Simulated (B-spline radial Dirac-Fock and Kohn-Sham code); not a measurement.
## Core-hole lifetimes of U⁺

System: the U⁺ ion, configuration [Rn] 5f3 7s2.

The run's input, task.json:

```json
{"items": [{
  "Z": 92,
  "q": 1,
  "cfg": [[1, 0, 2], [2, 0, 2], [2, 1, 6], [3, 0, 2], [3, 1, 6], [3, 2, 10], [4, 0, 2], [4, 1, 6], [4, 2, 10], [4, 3, 14], [5, 0, 2], [5, 1, 6], [5, 2, 10], [5, 3, 3], [6, 0, 2], [6, 1, 6], [7, 0, 2]],
  "A": 238,
  "rrms": 5.8571,
  "do": ["binding", "quiet", "decay"],
  "holes": ["K", "L1", "L2", "L3", "M1", "M2", "M3", "M4", "M5", "N1", "N2", "N3", "N4", "N5", "N6", "N7"]
}]}
```

Command: `python xray_run.py task.json out`

Calculated with a B-spline atomic structure program, using independent-particle rates on relativistic LDA orbitals of the hole state (multipoles up to L = 3, Coulomb Auger matrix elements, transition energies from Dirac-Fock).

Partial widths are in eV. Coster-Kronig decay leaves a hole in the same principal shell; its rates are the weakest part of the model, often 1.5 to 2.5 times too large and more for N holes. Holes without an open Auger channel, or with an unreliable SCF state, are not listed.

```tsv
hole	radiative	Auger	Coster-Kronig	total	fluorescence yield	lifetime (fs)
K (1s)	90.8	2.05	0	92.9	0.978	0.00708
L1 (2s)	2.46	2.24	11.7	16.4	0.150	0.0402
L2 (2p1/2)	4.23	3.11	1.17	8.52	0.497	0.0773
L3 (2p3/2)	3.58	4.59	0	8.16	0.438	0.0806
M1 (3s)	0.115	1.64	18.0	19.8	0.00583	0.0333
M2 (3p1/2)	0.126	1.74	13.0	14.8	0.00847	0.0444
M3 (3p3/2)	0.140	2.42	8.23	10.8	0.0129	0.0610
M4 (3d3/2)	0.180	3.31	0.266	3.75	?	?
M5 (3d5/2)	0.166	3.53	0	3.70	0.0450	0.178
N1 (4s)	0.00659	0.434	14.1	14.5	0.000453	0.0453
N2 (4p1/2)	0.00832	0.466	12.6	13.0	0.000639	0.0505
N3 (4p3/2)	0.00590	0.525	9.28	9.81	0.000601	0.0671
N4 (4d3/2)	0.00404	0.637	5.59	6.23	0.000649	0.106
N5 (4d5/2)	0.00313	0.729	5.18	5.91	0.000529	0.111
N6 (4f5/2)	0.000119	0.235	0	0.235	0.000507	2.80
N7 (4f7/2)	0.000108	0.273	0	0.273	0.000396	2.41
```

Q: What are the fluorescence yield and the lifetime of the M4 (3d3/2) hole?

A: The yield is the radiative width over the total, 0.0479, and the lifetime is ħ/Γ = 0.175 fs.
